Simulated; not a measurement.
Reactions of CH$_{6}$F$_{2}$Si$_{2}$ (`FC[SiH](F)[SiH3]`).

Calculated with an electronic-structure code (gas phase, PBE0-D4/def2-TZVP geometries, no zero-point term in ΔE). CBS: MP2 limit from def2 TZ/QZ plus the TZ coupled-cluster correction, frozen cores. This one scheme is used for every species. Functionals use def2-TZVPP. No spin–orbit coupling; open shells (•) take unrestricted orbitals. One conformer a species, not always the lowest.

```
                                                         reaction  CCSD(T)/CBS(def2) (kcal/mol)
                 `FC[SiH](F)[SiH3]` → `[CH2]F`• + `F[SiH][SiH3]`•                          86.5
                  `FC[SiH](F)[SiH3]` + NH₃ → `N[SiH](F)CF` + SiH₄                             ?
        `FC[SiH](F)[SiH3]` + SiH₄ → `FC[SiH]([SiH3])[SiH3]` + H–F                          27.5
  `FC[SiH](F)[SiH3]` + CH₃OH → `CO[SiH](F)[SiH3]` + fluoromethane                         -31.4
              `FC[SiH](F)[SiH3]` + CH₄ → `C[SiH]([SiH3])CF` + H–F                          30.4
   `FC[SiH](F)[SiH3]` + `C=C(O)S` → `C=C(S)O[SiH3]` + `FC[SiH2]F`                             ?
`FC[SiH](F)[SiH3]` + `[AlH3]` → `F[SiH]([SiH3])[CH2][AlH2]` + H–F                         -35.9
         `FC[SiH](F)[SiH3]` + `BOCO` → `OCOB[SiH3]` + `FC[SiH2]F`                           4.2
                  `FC[SiH](F)[SiH3]` + H–F → `FC[SiH](F)F` + SiH₄                         -38.0
       `FC[SiH](F)[SiH3]` → `[CH2]` (triplet) + `F[SiH](F)[SiH3]`                             ?
```

(1) Fill in the missing values. (Best estimate.)

Largest T1 diagnostic: 0.015, for `F[SiH][SiH3]`•.

Answers

(1) Computed: `FC[SiH](F)[SiH3]` + NH₃ → `N[SiH](F)CF` + SiH₄: -19.7 kcal/mol; `FC[SiH](F)[SiH3]` + `C=C(O)S` → `C=C(S)O[SiH3]` + `FC[SiH2]F`: -21.0 kcal/mol; `FC[SiH](F)[SiH3]` → `[CH2]` (triplet) + `F[SiH](F)[SiH3]`: +51.1 kcal/mol.

Wall-clock times of runs on species here (2 to 14 atoms): PBE0-D4/def2-TZVPP single point (23 runs), 0.15 to 6 s each on 2 to 4 threads, plus one NVIDIA H100 GPU for one of the runs; PBE0-D4/def2-TZVP vibrational analysis (20 runs), 1.2 s to 3.3 min each on 2 to 4 threads. They ran on various AMD EPYC, Arm Neoverse and Intel Xeon processors (where recorded). Some hosts and some GPUs were shared with other jobs. The program was a development build.
